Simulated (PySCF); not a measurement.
In(H)2(Me)(HOMe) (C2H9InO), SMILES CO.[CH3][InH2] (of its parts, which are bonded in the computed structure), neutral, multiplicity 1. Atoms are numbered in the order given.

```xyz
13

In     0.5103    -0.0116     0.4408
H      0.6466    -1.7567     0.3979
H      1.8958     0.9329    -0.0514
C     -1.1285     0.8951     1.5388
H     -1.2589     1.9489     1.2529
H     -0.9290     0.8552     2.6210
H     -2.0706     0.3572     1.3532
C     -1.3740    -0.8515    -2.1859
O     -0.4521     0.1312    -1.7539
H     -1.8346    -0.5666    -3.1454
H     -2.1636    -0.9096    -1.4254
H     -0.9061    -1.8455    -2.2781
H      0.2473     0.2427    -2.4083
```

The structure is a stationary point at PBE0-D3(BJ)/def2-SVP. The structure was generated by enumeration; whether it is a known compound was not checked. The def2 effective core potentials stand for the cores of In; spin–orbit coupling is left out.

Computed with CAM-B3LYP/def2-TZVP (PySCF).

The total energy comes out as -346.92058 hartree. The highest occupied level is -8.28 eV and the lowest empty level is 0.33 eV. The orbital gap is 8.60 eV, the dipole moment comes out as 3.67 D and the quadrupole, principal values (traceless, Buckingham form, about the centre of nuclear charge) comes out as -9.51, -4.60, 14.11 D·Å. The mean static polarisability is 70.9 bohr³ (10.51 Å³) and the polarisability, principal values comes out as 63.9, 70.7, 78.2 bohr³.
